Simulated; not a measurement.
Cost and result for the atomization energy of C$_{3}$H$_{7}$ClSi (`[SiH3][C@H]1C[C@@H]1Cl`) (12 atoms, 12 bonds).

```xyz
12

Si    0.846    1.399    0.543
C    -0.382    0.010    0.420
C    -0.926   -0.439   -0.920
C     0.028   -1.299   -0.181
Cl   -0.544   -2.789    0.545
H     1.655    1.289    1.786
H     1.752    1.322   -0.636
H     0.157    2.717    0.534
H    -1.087   -0.083    1.241
H    -1.960   -0.760   -0.950
H    -0.574    0.049   -1.822
H     1.035   -1.416   -0.560
```

The species carries charge 0 and has multiplicity 1. Geometry: relaxed with PBE0-D4/def2-TZVP. Program: an electronic-structure code. All runs use 4 threads of an Intel Xeon Platinum 8488C on a shared host. Times are those of one run each, without the atoms' runs, and a repeat can differ threefold. Electronic energies, without spin–orbit coupling; frozen cores. CCSD(T)/CBS adds CCSD(T) − MP2 in def2-TZVPP to the MP2 limit, and its time is that of the two runs behind it. T1 = 0.010. B3LYP takes the VWN-RPA correlation (the form of Gaussian; ORCA's B3LYP/G).

CCSD(T)/CBS is a level of theory with its own doubt, some kJ/mol a heavy atom from the limit and from the frozen cores, so smaller differences don't rank the functionals.

| level | functions | wall time | atomization (kcal/mol) | difference from CCSD(T)/CBS | per bond |
| --- | --- | --- | --- | --- | --- |
| PBE-D4/def2-TZVPP (with forces) | 275 | 2.1 s | 1061.5 | 19.8 | 1.7 |
| PBE0-D4/def2-TZVPP | 275 | 2.6 s | 1050.2 | 8.5 | 0.7 |
| r2SCAN-D4/def2-TZVPP (with forces) | 275 | 3.5 s | 1046.7 | 5.0 | 0.4 |
| B3LYP-D4/def2-TZVPP (with forces) | 275 | 4.1 s | 1040.0 | -1.7 | -0.1 |
| B2PLYP/def2-TZVPP | 275 | 4.5 s | 1029.4 | -12.3 | -1.0 |
| ωB97X-V/def2-TZVPP | 275 | 6 s | 1048.5 | 6.8 | 0.6 |
| ωB97M-V/def2-TZVPP (with forces) | 275 | 8 s | 1046.8 | 5.1 | 0.4 |
| MP2/def2-QZVPP | 521 | 21 s | 1046.0 | 4.3 | 0.4 |
| CCSD(T)/def2-TZVPP | 275 | 100 s | 1016.7 | -25.0 | -2.1 |
| CCSD(T)/CBS(def2) | – | 2.1 min | 1041.7 | 0.0 | 0.0 |

The D4 term adds +10.5 kcal/mol with B3LYP and +5.5 kcal/mol with PBE0; it sums over pairs of atoms, weighted by their polarisabilities, and B3LYP, whose exchange is more repulsive, gets the larger term. In def2-TZVPP, CCSD(T) changes the Hartree–Fock value by +241.1 kcal/mol (the triples alone add +14.6 kcal/mol) and MP2 changes it by +255.6 kcal/mol; breaking electron pairs costs correlation energy, which Hartree–Fock lacks. From PBE to PBE0 (25 % exact exchange), in def2-TZVPP and without D4, the atomization energy moves by −10.3 kcal/mol: exact exchange takes away binding that semilocal exchange gives to molecules.
